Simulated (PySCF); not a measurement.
Ligand exchange on a metal centre used in film growth or etching (W OH-CH3). Isolated molecules, 0 K electronic values unless said otherwise. One relaxed conformer stands for each flexible species; it need not be the lowest.

The numbers are results of PBE-D3(BJ)/def2-TZVP // BP86-D3(BJ)/def2-SVP run with PySCF, not measurements. All candidates: neutral, multiplicity 1. 

```json
{
 "HOMO": "-5.86 eV",
 "HOMO–LUMO gap": "2.95 eV",
 "LUMO": "-2.91 eV"
}
```

Problem. Which member has these values?
A. [W(CH3)6]
B. [W(OH)6]
C. [W(OH)4(CH3)2]
D. [W(OH)3(CH3)3]

Solution. A, [W(CH3)6]. The others give [W(OH)3(CH3)3]: -6.25 eV, 3.60 eV, -2.65 eV; [W(OH)6]: -7.12 eV, 3.65 eV, -3.47 eV; [W(OH)4(CH3)2]: -6.22 eV, 3.29 eV, -2.93 eV
